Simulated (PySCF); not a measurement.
ClK, charge +1, doublet, at a GFN2-xTB geometry (such geometries of metal compounds can be far from the true shape) (a state made from the parent by changing its charge; the spin is typed, not shown lowest); HF/def2-SV(P) in PySCF.

A correct input:

PySCF was given this input:
```python
from pyscf import gto, scf

mol = gto.Mole()
mol.atom = '''
    K    -0.00000000   -0.00000000   -1.52949124
    Cl    0.00000000    0.00000000    1.70943139
'''
mol.basis = 'def2-sv(p)'
mol.charge = 1
mol.spin = 1
mol.verbose = 4
mol.build()

mf = scf.UHF(mol)
mf.kernel()
```

It converges to -1058.25861 Eh.

Edit:
```diff
 mol.atom = '''
-    K    -0.00000000   -0.00000000   -1.52949124
+K    -0.00000000   -0.00000000
```

What does the program do after this edit?

The z coordinate of atom 1 was lost. The program stops before any SCF cycle: `ValueError: Zmatrix format error at L1 Cl    0.00000000    0.00000000    1.70943139`.

Edit:
```diff
 mol.atom = '''
-    K    -0.00000000   -0.00000000   -1.52949124
-    Cl    0.00000000    0.00000000    1.70943139
+K    -0.00000000   -0.00000000   -2.89031955
+Cl    0.00000000    0.00000000    3.23035716
 '''
```

What does the program do after this edit?

Coordinates in bohr were typed where the program reads ångström. The run ends without an error, but with the wrong result: -1058.25141 Eh against -1058.25861 Eh for the correct input (4.52 kcal/mol). Signs: nuclear repulsion 27.93 Eh in place of 52.77 Eh.

Edit:
```diff
 mol.atom = '''
-    K    -0.00000000   -0.00000000   -1.52949124
+K    -0,00000000   -0.00000000   -1.52949124
```

What does the program do after this edit?

A coordinate of atom 1 has a decimal comma. The run ends without an error, but with the wrong result: -1057.86351 Eh against -1058.25861 Eh for the correct input (247.9 kcal/mol). Signs: nuclear repulsion 99.99 Eh in place of 52.77 Eh.

Edit:
```diff
 '''
-mol.basis = 'def2-sv(p)'
+mol.basis = 'def2-ssv(p)'
 mol.charge = 1
```

Predict the outcome of the edited job.

The basis name is misspelt as def2-ssv(p). The program stops before any SCF cycle: `pyscf.lib.exceptions.BasisNotFoundError: def2-ssv(p)`.
